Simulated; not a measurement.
`FC(F)(F)C1=CC(C(F)(F)F)=[O+][Al-]([F])([F])[O]1` + `[OH][In]([F])[F]` → `FC(F)(F)C1=CC(C(F)(F)F)=[O+][In-]([F])([F])[O]1` + `[OH][Al]([F])[F]`  (substitution at a C–O bond)

Computed with an electronic-structure code on PBE0-D4/def2-TZVP structures; ΔE is electronic, products minus reactants. CBS: MP2 limit from def2 TZ/QZ plus the TZ coupled-cluster correction, frozen cores. DFT in def2-TZVPP. def2 core potentials past Kr. For In outer-core shells are correlated without core-valence functions, which leaves a few kJ/mol of doubt a bond. One conformer a species, not always the lowest.

| level | ΔE (kJ/mol) |
| --- | --- |
| PBE0-D4 | 29.0 |
| BHLYP-D4 | 22.2 |
| CAM-B3LYP-D4 | 26.1 |
| PBE-QIDH | 21.2 |
| BLYP | 32.3 |
| HF/def2-SVP | 8.7 |
| CCSD/def2-SVP | 9.5 |
| MP2/def2-TZVPP | 14.5 |

What does CCSD(T)/CBS give? (An estimate is asked.)

Computed: +12.7 kJ/mol. The listed levels differ from it by 16.3, 9.5, 13.4, 8.5, 19.6, -4.0, -3.2, 1.8 kJ/mol.

Largest T1 diagnostic among the species: 0.018.

From PBE to PBE0 (25 % exact exchange), in def2-TZVPP and without D4, ΔE moves by −4.2 kJ/mol. At CCSD(T), def2-SVP lies −3.4 kJ/mol from the extrapolated value and def2-TZVPP +3.7 kJ/mol. Leaving LDA and LC-ωPBE aside and taking each functional with its dispersion term where it has one, the values, not all of them listed here, spread over 13.6 kJ/mol, from PBE-QIDH to revPBE-D4.

CCSD(T)/CBS has its own doubt, a few kJ/mol and more with outer-core shells, so smaller differences from it don't rank the levels.

Wall-clock times of runs on species here (5 to 17 atoms): revPBE-D4/def2-TZVPP single point (4 runs), 0.85 to 3.9 s each on 2 to 11 threads, plus one NVIDIA H100 GPU for 2 of the runs; CCSD(T)/def2-TZVPP single point (4 runs), 3.8 s to 1.9 min each on 2 to 11 threads, plus one NVIDIA H100 GPU for 3 of the runs. They ran on AMD EPYC 7R13 or Arm Neoverse V1. The hosts and some GPUs were shared with other jobs. The program was a development build.
